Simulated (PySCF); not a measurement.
Computed with delta-SCF UKS SCAN, pcX-2 on the ionised atom, pcseg-1 elsewhere, spin-free X2C (PySCF 2.14.0). Geometries: PBE0-D3(BJ)/def2-SVP; isolated species, one conformer each. Kα1 is taken as the energy difference of the 1s-hole and 2p3/2-hole states at the ground state's geometry. For 2p shells one spin-free hole was relaxed; a mean-field spin–orbit operator and the ground-state splitting of the three 2p orbitals were then diagonalised within the shell. The shell's mean is (2 × 2p3/2 + 2p1/2)/3, and the degeneracies 2j + 1 give areas of 2:1.

| site | Si 2p3/2 (eV) |
| --- | --- |
| silicon in `CC#C[Si@@]1(F)CCCO1` | 107.71 |
| silicon in `C#C[C@@H]1COC[C@@H](F)[SiH2]1` | 106.74 |
| silicon in `C=C[Si@@H](C#CCF)OC` | 107.17 |
| Si6 in `[F:1][C:2]([F:3])([F:4])[SiH2:5][SiH2:6][CH:7]1[CH2:8][CH2:9]1` | 106.53 |
| Si5 in `[CH3:1][SiH2:2]/[CH:3]=[C:4](/[SiH3:5])[C:6]([F:7])([F:8])[F:9]` | 106.96 |

**Question.** What are the Si 1s binding energies, and the Kα1 emission energies that follow?

**Answer.** 
```
                                                                    site      bonded to  1s (eV)  2p3/2 (eV)  Kα1 = 1s − 2p3/2 (eV)
 Si6 in `[F:1][C:2]([F:3])([F:4])[SiH2:5][SiH2:6][CH:7]1[CH2:8][CH2:9]1`  C, 2 H and Si  1846.25      106.53                1739.72
                              silicon in `C#C[C@@H]1COC[C@@H](F)[SiH2]1`    2 C and 2 H  1846.48      106.74                1739.74
Si5 in `[CH3:1][SiH2:2]/[CH:3]=[C:4](/[SiH3:5])[C:6]([F:7])([F:8])[F:9]`      C and 3 H  1846.74      106.96                1739.78
                                        silicon in `C=C[Si@@H](C#CCF)OC`   O, 2 C and H  1847.16      107.17                1739.99
                                        silicon in `CC#C[Si@@]1(F)CCCO1`   F, O and 2 C  1847.88      107.71                1740.17
```

Ranges: 1s 1.63 eV, 2p3/2 1.18 eV, Kα1 0.45 eV. A straight-line fit of 1s on 2p3/2 has slope 1.41.

Timing: 5 timed runs behind this (inputs of 18 atoms) needed 85 s to 6 min of wall time each (median 2.5 min), on one thread of various AMD EPYC and Arm Neoverse processors. The hosts were shared, so the times are rough.
